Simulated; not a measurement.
C2HClSi, SMILES `C#C[Si]Cl` (excited triplet) (charge 0, multiplicity 3). This triplet is an excited state, 1.76 eV above the relaxed singlet at the level frozen-core fic-MRCISD+Q@CASSCF(2e,2o)/cc-pVTZ.

Cartesian coordinates (Å):
SMILES: Cl[Si]C#C
```xyz
5

C     -1.4612     0.1033    -0.0680
C     -0.3108    -0.1686    -0.3499
Si     1.3044    -0.7040    -0.8382
Cl     2.9339     0.4163    -0.3244
H     -2.4663     0.3530     0.1847
```
Charge 0, spin multiplicity 3.

Give the natural occupations of the active orbitals, the CASSCF energy and the corrected energy for frozen-core SC-NEVPT2@CASSCF(6e,6o)/cc-pVTZ // PBE0-D3(BJ)/def2-TZVP.


```yaml
natural_occupations: 1.94, 1.93, 1.00, 1.00, 0.06, 0.06
CASSCF energy: -824.7903 Ha
corrected_energy: -825.2709 Ha
```
